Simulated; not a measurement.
Results of a calculation; reference values are marked as such.
Md48+, configuration [Kr] 4d10 4f7. Code: a radial shooting solver on a logarithmic mesh with Libxc functionals. Model: non-relativistic Kohn-Sham, PBE, spin-polarised, spherical densities, point nucleus; open shells are filled with parallel spins first (spin-orbit coupling, left out, can overturn this in heavy ions); relativity is left out, which matters for an element this heavy.

Normalised radial functions P(r) = r R(r), r in bohr:

r,4s up,4p up,4f up
0.00186,0.2838,0.0178,0.0000
0.002365,0.3417,0.0280,0.0000
0.003006,0.4047,0.0437,0.0000
0.003821,0.4691,0.0678,0.0000
0.004858,0.5281,0.1038,0.0000
0.006176,0.5704,0.1567,0.0001
0.007851,0.5801,0.2320,0.0002
0.009981,0.5363,0.3350,0.0006
0.01269,0.4159,0.4680,0.0015
0.01613,0.2011,0.6257,0.0036
0.0205,-0.1079,0.7879,0.0084
0.02628,-0.4852,0.9141,0.0199
0.0334,-0.8093,0.9230,0.0440
0.04246,-0.9405,0.7327,0.0935
0.05398,-0.7206,0.2827,0.1892
0.06862,-0.0963,-0.3850,0.3599
0.08724,0.7409,-1.0507,0.6361
0.1109,1.3159,-1.3303,1.0285
0.141,1.0976,-0.8751,1.4936
0.1792,-0.0244,0.2834,1.9067
0.2278,-1.4337,1.5586,2.0859
0.2896,-2.1769,2.1625,1.8940
0.3682,-1.8601,1.8124,1.3707
0.4681,-0.9988,0.9837,0.7485
0.595,-0.3280,0.3338,0.2863
0.7564,-0.0603,0.0646,0.0692
0.9616,-0.0054,0.0062,0.0092

4s up: eigenvalue -3340.6 eV, 3 radial nodes at r = 0.0190, 0.0706, 0.178 bohr, <r> = 0.309 bohr, 90 % of the charge inside 0.435 bohr. 4p up: eigenvalue -3192.9 eV, 2 radial nodes at r = 0.0602, 0.170 bohr, <r> = 0.305 bohr, 90 % of the charge inside 0.434 bohr. 4f up: eigenvalue -2560.5 eV, 0 radial nodes, <r> = 0.267 bohr, 90 % of the charge inside 0.399 bohr.

Time and hardware: the calculation behind this took 0.17 s (wall time) on one thread (processor not recorded).
